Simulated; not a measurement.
Ac2.25+, 86.75 electrons, occupied as [Rn] 7s(up 0.75, down 0) (fractional occupations, a model configuration). Method: scalar-relativistic Kohn-Sham, PBE, spin-polarised, spherical densities, point nucleus; computed with a radial shooting solver on a logarithmic mesh with Libxc functionals.

Radial electron density D(r) = 4 pi r^2 rho(r):

r (bohr)   D(r) (e/bohr)  spin D(r)
0.0005634          8.496   0.000209
0.0007696          13.15   0.000321
0.00106            20.28   0.000489
0.001448           30.35   0.000719
0.001978           44.26    0.00102
0.002724           62.83    0.00139
0.003722           84.21    0.00174
0.005084           105.8    0.00195
0.007002           122.4    0.00178
0.009566           127.2    0.00110
0.01307            119.9  0.0000813
0.018              112.1  -0.000362
0.02459            123.9   0.000968
0.03359            156.4    0.00337
0.04625            172.8    0.00304
0.06319            148.7  -0.000173
0.08633            139.2    0.00259
0.1189             164.8    0.00698
0.1624             135.1  0.0000676
0.2219             98.53    0.00892
0.3056             116.9    0.00770
0.4175             81.42    0.00445
0.5703             40.95     0.0308
0.7854             31.95   -0.00514
1.073              17.54     0.0586
1.466              9.286     0.0446
2.019              5.139    0.00334
2.758              1.687      0.238
3.768             0.4344      0.280
5.188            0.09295     0.0889
7.088           0.007554    0.00753
9.683          0.0001123   0.000112

D(r) has 4 maxima, at r = 0.00912, 0.0444, 0.124, 0.308 bohr, and minima at 0.0181, 0.0784, 0.220 bohr, inside which lie 1.84, 10.88, 30.11 electrons.

Cost: the run behind this took 0.32 s of wall time on one thread (processor not recorded).
